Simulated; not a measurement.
C2H7BSi (`[SiH3]B1CC1`). The species carries charge 0 and has multiplicity 1. All single points use the PBE0-D4/def2-TZVP geometry.

```xyz
11

Si    0.230    0.027    1.944
B    -0.051   -0.001   -0.018
C    -0.932    0.079   -1.268
C     0.572   -0.117   -1.415
H     1.115    1.180    2.277
H    -1.017    0.151    2.746
H     0.929   -1.222    2.360
H    -1.356    1.036   -1.558
H    -1.585   -0.756   -1.510
H     1.162    0.709   -1.803
H     0.933   -1.084   -1.756
```

(1) What is the dipole moment at r2SCAN/def2-TZVPP? (Estimate.)

(2) And with PBE, B3LYP, ωB97M-V? (Best estimate.)

(3) Give the Mulliken charges with r2SCAN, B3LYP, ωB97M-V in def2-TZVPP. (Estimate.)

Answers

(1) The program gave: 0.78 D, with components (-0.11, -0.02, -0.77) D in this frame, pointing from negative to positive charge.

(2) The calculation gave: PBE 0.79 D, B3LYP 0.70 D, ωB97M-V 0.67 D.

(3) The program gave:
| atom | r2SCAN | B3LYP | ωB97M-V |
| --- | --- | --- | --- |
| Si1 | 0.17 | 0.11 | 0.01 |
| B2 | 0.11 | 0.16 | 0.16 |
| C3 | -0.17 | -0.22 | -0.25 |
| C4 | -0.18 | -0.22 | -0.26 |
| H5 | -0.07 | -0.07 | -0.03 |
| H6 | -0.08 | -0.07 | -0.03 |
| H7 | -0.07 | -0.07 | -0.03 |
| H8 | 0.07 | 0.09 | 0.11 |
| H9 | 0.07 | 0.09 | 0.11 |
| H10 | 0.07 | 0.10 | 0.11 |
| H11 | 0.07 | 0.10 | 0.11 |

B3LYP here is the variant with VWN-RPA as its local correlation; programs differ in this.

Wall-clock times of runs on this molecule (11 atoms): PBE0-D4/def2-TZVPP single point, 4.2 s; B97M-V/def2-TZVPP single point, 14 s; wB97M-V/def2-TZVPP single point, 17 s; PBE0-D4/def2-TZVP relaxation, 34 s; PBE0-D4/def2-TZVP vibrational analysis, 3.4 min. They ran on 2 threads of Arm Neoverse V1. The hosts were shared with other jobs. The program was a development build.
